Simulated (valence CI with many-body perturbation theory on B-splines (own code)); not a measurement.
# Energy levels of Lr²²⁺

Method: valence CI with perturbative core correlation (CI+MBPT): three valence electrons over a frozen Dirac-Fock core [Xe] 4f14 5d10, radial functions for each j: 8 s, 8 p, 9 d, 9 f, 6 g, 3 h, 2 i, with the one-electron correlation potential Σ1 (screened to all orders), the two-electron term Σ2, the three-electron term Σ3, Breit, model QED; selected single and double excitations, second order for the rest (own B-spline code, finite nucleus).

No measured spectrum was set against this ion. As an estimate, terms of the open shell hold to a few per cent of their energy, and close levels can change places; configurations with another count of f electrons can be misplaced by thousands of cm⁻¹. Core correlation moves these levels by up to 12000 cm⁻¹, and in measured spectra 5 to 20 % of such shifts remained as error; rates that hang on mixing are uncertain with them.

Levels 46 to 64 of 64, with energies above the lowest level, (5f5/2 6s^2) J=5/2. "Leading %" is the weight of the configuration and term that name the level; weights of strongly mixed levels are sums over their largest components and can fall short. In the jj column 3d3/2^4 stands for four electrons in 3d with j = 3/2. Lifetimes count E1, E2, E3, M1 and M2 decay at the calculated energies, and are blank where another channel may lead or the interval is too uncertain; long ones can be off by a factor of two.

| No. | Configuration | Term | J | E (eV) | Leading % | Second component | Leading jj | Lifetime |
| --- | --- | --- | --- | --- | --- | --- | --- | --- |
| 46 | 5f.6s.6p | 4G | 5/2 | 33.287 | 64 | 15 % 5f.6s.6p 2F | 5f5/2 6s 6p1/2 (99 %) | 2.35 ns |
| 47 | 5f3 | 2G° | 7/2 | 33.519 | 45 | 43 % 5f3 4F° | 5f5/2 5f7/2^2 (96 %) | 479 ns |
| 48 | 5f3 | 2L° | 15/2 | 33.538 | 51 | 48 % 5f3 4I° | 5f5/2 5f7/2^2 (60 %) | 85.7 μs |
| 49 | 5f3 | 2H° | 11/2 | 33.809 | 72 | 15 % 5f3 2I° | 5f5/2 5f7/2^2 (80 %) | 1.06 μs |
| 50 | 5f3 | 2D° | 3/2 | 33.952 | 34 | 31 % 5f3 4S° | 5f5/2 5f7/2^2 (90 %) | 282 ns |
| 51 | 5f3 | 2D° | 5/2 | 34.742 | 72 | 16 % 5f3 4F° | 5f5/2 5f7/2^2 (95 %) | 398 ns |
| 52 | 5f3 | 2H° | 9/2 | 35.154 | 56 | 20 % 5f3 4G° | 5f5/2 5f7/2^2 (78 %) | 372 ns |
| 53 | 5f3 | 4D° | 7/2 | 35.339 | 81 | 11 % 5f3 2F° | 5f5/2 5f7/2^2 (55 %) | 492 ns |
| 54 | 5f3 | 4G° | 11/2 | 35.374 | 47 | 32 % 5f3 2I° | 5f5/2 5f7/2^2 (91 %) | 373 ns |
| 55 | 5f3 | 2P° | 1/2 | 35.378 | 56 | 44 % 5f3 4D° | 5f5/2 5f7/2^2 (97 %) | 179 ns |
| 56 | 5f.6s.6p | 4G | 7/2 | 35.662 | 44 | 27 % 5f.6s.6p 2G | 5f5/2 6s 6p1/2 (95 %) | 231 ps |
| 57 | 5f3 | 2I° | 13/2 | 35.870 | 89 | 11 % 5f3 2K° | 5f5/2 5f7/2^2 (98 %) | 256 ns |
| 58 | 5f3 | 2D° | 3/2 | 36.152 | 47 | 35 % 5f3 4D° | 5f5/2 5f7/2^2 (92 %) | 112 ns |
| 59 | 5f3 | 2L° | 17/2 | 36.291 | 100 |  | 5f5/2 5f7/2^2 (100 %) | 2.57 ms |
| 60 | 5f.6s.6p | 4F | 3/2 | 36.369 | 53 | 35 % 5f.6s.6p 2D | 5f5/2 6s 6p1/2 (98 %) | 232 ps |
| 61 | 5f.6s.6p | 2D | 5/2 | 36.577 | 26 | 22 % 5f.6s.6p 4D | 5f5/2 6s 6p1/2 (96 %) | 204 ps |
| 62 | 5f3 | 2F° | 5/2 | 36.831 | 50 | 32 % 5f3 4D° | 5f5/2 5f7/2^2 (95 %) | 180 ns |
| 63 | 5f3 | 2K° | 15/2 | 37.472 | 57 | 24 % 5f3 2L° | 5f7/2^3 (79 %) | 3.67 μs |
| 64 | 5f3 | 2G° | 9/2 | 37.598 | 63 | 17 % 5f3 4F° | 5f7/2^3 (70 %) | 218 ns |

Run time: the calculation behind this took 3 min of wall time on one thread of Arm Neoverse V1. The host was shared with other jobs, which can slow a run.
